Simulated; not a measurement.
Nudged elastic band run: AsBF2H4O

Input:

```yaml
crystal:
  periodic: [false, false, false]
  atoms:
    - { symbol: B, position_ang: [-1.323348, -0.903528, 0.312645] }
    - { symbol: O, position_ang: [-1.941476, 0.303176, 0.335515] }
    - { symbol: F, position_ang: [-1.498376, -1.779233, -0.685318] }
    - { symbol: F, position_ang: [-0.518568, -1.240904, 1.31859] }
    - { symbol: H, position_ang: [0.689235, 0.923262, -0.468114] }
    - { symbol: As, position_ang: [2.023929, 0.160861, -0.348296] }
    - { symbol: H, position_ang: [-2.486151, 0.44669, -0.458577] }
    - { symbol: H, position_ang: [2.279597, 0.776832, 1.037808] }
    - { symbol: H, position_ang: [2.774957, 1.312844, -1.044353] }
basis:
  gaussian: { orbitals: def2-SVP }
hamiltonian:
  xc: pbe
  dispersion: d4
neb:
  order_check: false
  images: 7
  f_tol: 0.05
  max_iterations: 60
  final_atoms:
    - { symbol: B, position_ang: [-0.26984167, -0.84589821, 0.20657287] }
    - { symbol: O, position_ang: [-1.11137457, 0.71515927, 0.19163666] }
    - { symbol: F, position_ang: [-0.87259332, -1.44007374, -0.87582076] }
    - { symbol: F, position_ang: [-0.608944, -1.36277209, 1.41228549] }
    - { symbol: H, position_ang: [-0.4249953, 1.32086685, -0.16706019] }
    - { symbol: As, position_ang: [1.77143773, -0.37896309, -0.05664103] }
    - { symbol: H, position_ang: [-1.77496422, 0.61140322, -0.52532046] }
    - { symbol: H, position_ang: [1.7770225, 0.73895259, 1.00648924] }
    - { symbol: H, position_ang: [1.51405185, 0.6413252, -1.19224182] }
  initial_path:
    images:
      - { positions_ang: [[-1.323348, -0.903528, 0.312645], [-1.941476, 0.303176, 0.335515], [-1.498376, -1.779233, -0.685318], [-0.518568, -1.240904, 1.31859], [0.689235, 0.923262, -0.468114], [2.023929, 0.160861, -0.348296], [-2.486151, 0.44669, -0.458577], [2.279597, 0.776832, 1.037808], [2.774957, 1.312844, -1.044353]] }
      - { positions_ang: [[-1.10291833, -0.90801026, 0.29812283], [-1.70782041, 0.41007333, 0.28669223], [-1.36753687, -1.72098505, -0.71633813], [-0.58042254, -1.28298583, 1.3502412], [0.55040979, 0.91099781, -0.45230018], [1.962795, 0.07052511, -0.29527211], [-2.30654215, 0.52872871, -0.4553182], [2.14698473, 0.7702523, 1.03630544], [2.40484979, 1.22140388, -1.05223306]] }
      - { positions_ang: [[-0.88248866, -0.91249251, 0.28360065], [-1.47416482, 0.51697066, 0.23786945], [-1.23669774, -1.66273711, -0.74735827], [-0.64227709, -1.32506765, 1.38189239], [0.41158457, 0.89873363, -0.43648635], [1.90166099, -0.01981078, -0.24224822], [-2.1269333, 0.61076742, -0.45205941], [2.01437246, 0.76367259, 1.03480287], [2.03474259, 1.12996376, -1.06011313]] }
      - { positions_ang: [[-0.66205899, -0.91697477, 0.26907848], [-1.24050923, 0.62386799, 0.18904668], [-1.10585861, -1.60448916, -0.7783784], [-0.70413163, -1.36714948, 1.41354359], [0.27275936, 0.88646944, -0.42067253], [1.84052699, -0.11014667, -0.18922432], [-1.94732444, 0.69280612, -0.44880061], [1.88176018, 0.75709289, 1.03330031], [1.66463538, 1.03852363, -1.06799319]] }
      - { positions_ang: [[-0.44162933, -0.92145702, 0.2545563], [-1.00685364, 0.73076532, 0.14022391], [-0.97501948, -1.54624122, -0.80939853], [-0.76598617, -1.4092313, 1.44519479], [0.13393415, 0.87420526, -0.40485871], [1.77939298, -0.20048256, -0.13620043], [-1.76771559, 0.77484483, -0.44554182], [1.74914791, 0.75051319, 1.03179774], [1.29452818, 0.94708351, -1.07587325]] }
      - { positions_ang: [[-0.39868241, -0.90256732, 0.24256044], [-1.03298388, 0.72686381, 0.1530771], [-0.94941294, -1.51969935, -0.82600409], [-0.72672563, -1.3976165, 1.43696746], [-0.00579822, 0.98587066, -0.34540908], [1.77740417, -0.2451027, -0.11631058], [-1.76952775, 0.73398443, -0.46548648], [1.75611656, 0.74762304, 1.02547062], [1.34940909, 0.87064393, -1.10496539]] }
      - { positions_ang: [[-0.3557355, -0.88367761, 0.23056458], [-1.05911411, 0.72296229, 0.16593028], [-0.9238064, -1.49315748, -0.84260965], [-0.68746509, -1.3860017, 1.42874014], [-0.14553058, 1.09753605, -0.28595945], [1.77541536, -0.28972283, -0.09642073], [-1.77133991, 0.69312403, -0.48543114], [1.7630852, 0.74473289, 1.01914349], [1.40429001, 0.79420435, -1.13405754]] }
      - { positions_ang: [[-0.31278858, -0.86478791, 0.21856873], [-1.08524434, 0.71906078, 0.17878347], [-0.89819986, -1.46661561, -0.85921521], [-0.64820454, -1.3743869, 1.42051281], [-0.28526294, 1.20920145, -0.22650982], [1.77342655, -0.33434296, -0.07653088], [-1.77315206, 0.65226363, -0.5053758], [1.77005385, 0.74184274, 1.01281637], [1.45917093, 0.71776478, -1.16314968]] }
      - { positions_ang: [[-0.26984167, -0.84589821, 0.20657287], [-1.11137457, 0.71515927, 0.19163666], [-0.87259332, -1.44007374, -0.87582076], [-0.608944, -1.36277209, 1.41228549], [-0.4249953, 1.32086685, -0.16706019], [1.77143773, -0.37896309, -0.05664103], [-1.77496422, 0.61140322, -0.52532046], [1.7770225, 0.73895259, 1.00648924], [1.51405185, 0.6413252, -1.19224182]] }
```

Command:

```bash
$ dft run input.yaml --threads 2 --pin off --max-ram 3072MiB --backend cpu --events-out ev --progress --plain --runs-dir out
```

Output, in part (warnings, iteration lines, the closing report on the highest movable image, with atoms numbered from 0):

```
NEB end point (image 0): max|allowed force component| = 1.746e-2 eV/Å (the criterion of neb.relax_end_points is 1.000e-2)
NEB end point (image 8): max|allowed force component| = 1.445e-2 eV/Å (the criterion of neb.relax_end_points is 1.000e-2)
NEB iter   1: max|band force component| = 7.134e0 eV/Å  barrier→ = 2.8187 eV  barrier← = 1.8776 eV  Δτ_max = 0.2000 Å  (245 SCF iters)
NEB iter   2: max|band force component| = 4.189e0 eV/Å  barrier→ = 1.8230 eV  barrier← = 0.8820 eV  Δτ_max = 0.2000 Å  (220 SCF iters)
NEB iter   3: max|band force component| = 7.134e0 eV/Å  barrier→ = 1.8219 eV  barrier← = 0.8809 eV  Δτ_max = 0.1032 Å  (217 SCF iters)
NEB iter   4: max|band force component| = 3.913e0 eV/Å  barrier→ = 1.6654 eV  barrier← = 0.7244 eV  Δτ_max = 0.2000 Å  (214 SCF iters)
NEB iter   5: max|band force component| = 1.759e0 eV/Å  barrier→ = 1.7832 eV  barrier← = 0.8421 eV  Δτ_max = 0.1955 Å  (212 SCF iters)
NEB iter   6: max|band force component| = 1.934e0 eV/Å  barrier→ = 1.5649 eV  barrier← = 0.6238 eV  Δτ_max = 0.0735 Å  (212 SCF iters)
NEB iter   7: max|band force component| = 1.174e0 eV/Å  barrier→ = 1.5727 eV  barrier← = 0.6316 eV  Δτ_max = 0.0933 Å  (195 SCF iters)
NEB iter   8: max|band force component| = 5.328e-1 eV/Å  barrier→ = 1.5779 eV  barrier← = 0.6368 eV  Δτ_max = 0.1566 Å  (198 SCF iters)
NEB iter   9: max|band force component| = 7.983e-1 eV/Å  barrier→ = 1.6090 eV  barrier← = 0.6679 eV  Δτ_max = 0.0806 Å  (200 SCF iters)
NEB iter  10: max|band force component| = 1.103e0 eV/Å  barrier→ = 1.6064 eV  barrier← = 0.6653 eV  Δτ_max = 0.0397 Å  (193 SCF iters)
NEB iter  11: max|band force component| = 3.501e-1 eV/Å  barrier→ = 1.6004 eV  barrier← = 0.6593 eV  CI = image 6  Δτ_max = 0.0804 Å  (201 SCF iters)
NEB iter  12: max|band force component| = 3.594e-1 eV/Å  barrier→ = 1.6062 eV  barrier← = 0.6651 eV  CI = image 6  Δτ_max = 0.0790 Å  (195 SCF iters)
NEB iter  13: max|band force component| = 2.948e-1 eV/Å  barrier→ = 1.6013 eV  barrier← = 0.6602 eV  CI = image 6  Δτ_max = 0.0501 Å  (198 SCF iters)
NEB iter  14: max|band force component| = 1.866e-1 eV/Å  barrier→ = 1.5993 eV  barrier← = 0.6583 eV  CI = image 6  Δτ_max = 0.0365 Å  (196 SCF iters)
NEB iter  15: max|band force component| = 9.608e-2 eV/Å  barrier→ = 1.5987 eV  barrier← = 0.6576 eV  CI = image 6  Δτ_max = 0.0536 Å  (198 SCF iters)
NEB iter  16: max|band force component| = 6.902e-2 eV/Å  barrier→ = 1.5984 eV  barrier← = 0.6573 eV  CI = image 6  Δτ_max = 0.0235 Å  (197 SCF iters)
NEB iter  17: max|band force component| = 4.786e-2 eV/Å  barrier→ = 1.5983 eV  barrier← = 0.6572 eV  CI = image 6  Δτ_max = 0.0000 Å  (406 SCF iters)
Total energy: -69034.96965211 eV, -2536.9883411319 hartree
Atom 0 at    -0.593717    -0.769669     0.204760 Å, force     0.018218     0.006604     0.002891 eV/Å
Atom 1 at    -1.271730     0.607526     0.253038 Å, force     0.026941    -0.003137     0.011275 eV/Å
Atom 2 at    -0.925864    -1.459624    -0.915382 Å, force    -0.012961    -0.008832    -0.018370 eV/Å
Atom 3 at    -0.642556    -1.397232     1.394883 Å, force    -0.007272     0.003382     0.009949 eV/Å
Atom 4 at    -0.025052     0.722318     0.065849 Å, force    -0.036241    -0.006203     0.004286 eV/Å
Atom 5 at     1.644794    -0.183276    -0.070843 Å, force    -0.010296    -0.016345     0.003599 eV/Å
Atom 6 at    -1.701248     0.758586    -0.616002 Å, force     0.006568    -0.000802    -0.008065 eV/Å
Atom 7 at     1.874474     0.939972     0.954879 Å, force     0.006495     0.011244    -0.013097 eV/Å
Atom 8 at     1.640698     0.781400    -1.271282 Å, force     0.008548     0.014089     0.007533 eV/Å
Dipole moment:    -0.125339     0.501525    -0.299210 e Å
```

The forces met the threshold. A vibrational analysis at the climbing image gives one clearly imaginary mode, 1067i cm⁻¹: a first-order saddle point. The orbitals stay closed-shell, which can raise the energy where a bond breaks towards radicals; this wasn't checked here.

Final band (atoms are numbered from 1 in the order of the input):

```tsv
image	path coordinate (Å)	energy (eV)	H5–As6 (Å)	B1–As6 (Å)	O2–H5 (Å)
0	0.00	0.00	1.54	3.57	2.82
1	0.55	0.00	1.54	3.53	2.75
2	1.09	0.01	1.54	3.54	2.73
3	1.64	0.03	1.54	3.37	2.44
4	2.18	0.18	1.54	3.05	2.14
5	2.73	0.73	1.59	2.66	1.78
6	3.27	1.60	1.90	2.33	1.27
7	3.78	1.08	2.36	2.18	1.01
8	4.29	0.94	2.78	2.11	0.98
```

The run took 3 min on 2 threads of Arm Neoverse V2, on a shared host, peak memory 0.14 GiB.
